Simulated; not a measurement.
Excited configurations of the francium ion Fr62+: one electron is placed in a higher orbital outside [Ar] 3d6. The ground configuration is [Ar] 3d7. Calculated with a radial shooting solver on a logarithmic mesh with Libxc functionals: Dirac Kohn-Sham, PBEsol, spin-unpolarised, spherical densities, finite nucleus; open shells fill j = l - 1/2 first; Fermi nuclear charge, rms radius 5.6951 fm. Excitation = E - E(ground); binding = E(ion) - E, where the ion is the core of charge +63; n* = 63/sqrt(2 binding) in atomic units. These energies are relativistic, and a one-electron ion of charge +63 with no core already has n* below n in this formula (Dirac formula, point nucleus: 4p1/2 3.908, 4f5/2 3.984, 5d3/2 4.962, 5f5/2 4.980, 6s1/2 5.901, 6d3/2 5.960, 7s1/2 6.900).

outer orbital,excitation (eV),binding (eV),n*,<r> (bohr)
4p1/2,2661.1,4187.6,3.591,0.2922
4f5/2,3336.0,3512.8,3.921,0.2673
5d3/2,4500.1,2348.6,4.795,0.5002
5f5/2,4610.1,2238.6,4.911,0.4771
6s1/2,5087.4,1761.3,5.537,0.7299
6d3/2,5239.3,1609.4,5.793,0.7513
7s1/2,5583.8,1265.0,6.534,1.016

The Delta-SCF ionisation energy is 6848.7 eV (NIST Atomic Spectra Database: 6849 eV, theoretical). Self-interaction in the functional shifts the binding energies and quantum defects, so they are the method's values and not measured ones. Spin polarisation and multiplet splitting are left out, so open shells lie too high by an amount that depends on their filling.

Beside tabulated values, note that spin-unpolarised runs miss the spin-polarisation part of the exchange energy of open shells.

Timing: 9 timed runs behind this took 0.05 to 0.07 s of wall time each (median 0.06 s), on one thread (processor not recorded).
